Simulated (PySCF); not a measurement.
# Substituent effects on chemical shifts

Parent skeleton `[SiH3:1][CH:2]=[C:3]=[S:4]`; one hydrogen on atom 2 is replaced by X. Hydrogens on one atom are averaged.

[PySCF: shieldings: GIAO PBE0/pcSseg-1; geometry from GFN2-xTB; one conformer; equivalent nuclei averaged; non-relativistic; isolated molecule]

References, each an isolated molecule treated in the same way: TMS for 29Si, 13C, 1H; 33S against CS2.

Parent (X = H): Si1 -65.9, C2 40.5, C3 239.1, S4 178.7, H(Si1) 4.43 ppm. Effects are Δδ = δ(X) − δ(H), positive for deshielding.

Known members:
```json
{"X": "N-pyrrolidinyl", "Si1": "+10.4", "C2": "+46.2", "C3": "+83.6", "S4": "+391.4", "H(Si1)": "+0.26"}
{"X": "CH2F", "Si1": "+8.7", "C2": "+16.7", "C3": "-3.6", "S4": "+38.9", "H(Si1)": "+0.10"}
{"X": "2-pyridyl", "Si1": "+3.6", "C2": "+26.3", "C3": "-0.2", "S4": "+57.6", "H(Si1)": "+0.38"}
{"X": "4-pyridyl", "Si1": "+9.2", "C2": "+21.1", "C3": "+9.4", "S4": "+81.0", "H(Si1)": "+0.28"}
{"X": "SO3H", "Si1": "-4.4", "C2": "+39.0", "C3": "-8.4", "S4": "+108.6", "H(Si1)": "+0.19"}
```

Four more derivatives gave (Δδ, ppm):
```
compound    Si1     C2     C3      S4  H(Si1)
       1  +17.4  +60.8  +68.9  +450.6   +0.16
       2   +1.7  +15.9   -2.1   +59.7   +0.15
       3  +14.6  +38.6  +60.1  +364.2   +0.44
       4  +14.2  +17.1   +1.7   +47.5   +0.13
```

Q: Their substituents are CH2Cl, CHF2, N(SiH3)2, OSiMe3. Which is which?

A: 1: X = OSiMe3 (C[Si](C)(C)OC([SiH3])=C=S); 2: X = CHF2 (FC(F)C([SiH3])=C=S); 3: X = N(SiH3)2 ([SiH3]C(=C=S)N([SiH3])[SiH3]); 4: X = CH2Cl ([SiH3]C(=C=S)CCl).

Time and hardware: 10 timed runs behind this (PBE0/pcSseg-1 NMR shielding; inputs of 8 to 21 atoms) took 7.7 to 53 s of wall time each (median 24 s), on one thread of various AMD EPYC and Arm Neoverse processors. The hosts were shared with other jobs.
